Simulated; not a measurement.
A geometry relaxed with PBE0-D3(BJ)/def2-SVP run with an electronic-structure code, charge 0, multiplicity 1:

```xyz
15

H     -1.1719     2.5508     0.0854
C     -1.9002    -0.7919    -0.0405
C     -0.6223    -1.3268    -0.0521
C      0.4912    -0.4688    -0.0140
C      2.6783     0.3235     0.0283
H     -0.4720    -2.4084    -0.0904
C     -2.0974     0.5993     0.0088
C     -1.0182     1.4703     0.0471
H     -2.7664    -1.4566    -0.0700
H      2.2853    -1.8027    -0.0514
C      1.8925    -0.7857    -0.0168
H     -3.1132     1.0011     0.0171
S      1.7755     1.8016     0.0764
H      3.7672     0.3641     0.0365
C      0.2717     0.9301     0.0355
```

Question: Write the SMILES of this molecule.

Answer: `c1ccc2sccc2c1`
